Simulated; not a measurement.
`B[SiH2]C(O)F` → `FCOB[SiH3]`  (isomerisation)

Computed with an electronic-structure code on PBE0-D4/def2-TZVP structures; ΔE is electronic, products minus reactants. CCSD(T)/CBS is the MP2 limit (def2-TZVPP, def2-QZVPP) plus CCSD(T) − MP2 in def2-TZVPP, frozen cores. DFT in def2-TZVPP. Each species was taken in one conformer, which may not be the lowest.

```tsv
species	CAM-B3LYP-D4 energy (Eh)
`B[SiH2]C(O)F`	-531.10851
`FCOB[SiH3]`	-531.17143
```

Task: Work out ΔE.

Result: ΔE = (-531.17143) − (-531.10851) = -0.06292 Eh = -165.2 kJ/mol. CCSD(T)/CBS gives -160.6 kJ/mol.

Largest T1 diagnostic among the species: 0.014.

From BLYP to BHLYP (50 % exact exchange), in def2-TZVPP and without D4, ΔE moves by −4.0 kJ/mol. Leaving LDA and LC-ωPBE aside and taking each functional with its dispersion term where it has one, the values, not all of them listed here, spread over 10.5 kJ/mol, from B97M-V to revPBE-D4. LDA lies −11.2 kJ/mol from PBE without D4. At CCSD(T), def2-SVP lies −22.5 kJ/mol from the extrapolated value and def2-TZVPP −3.9 kJ/mol.

Wall-clock times of runs on species here (11 atoms): revPBE-D4/def2-TZVPP single point (2 runs), 1.6 s each; PBE0-D4/def2-TZVP vibrational analysis (2 runs), 2 to 2.7 min each. They ran on 4 threads of Arm Neoverse V2 or virtual AMD Turin. The hosts were shared with other jobs. The program was a development build.
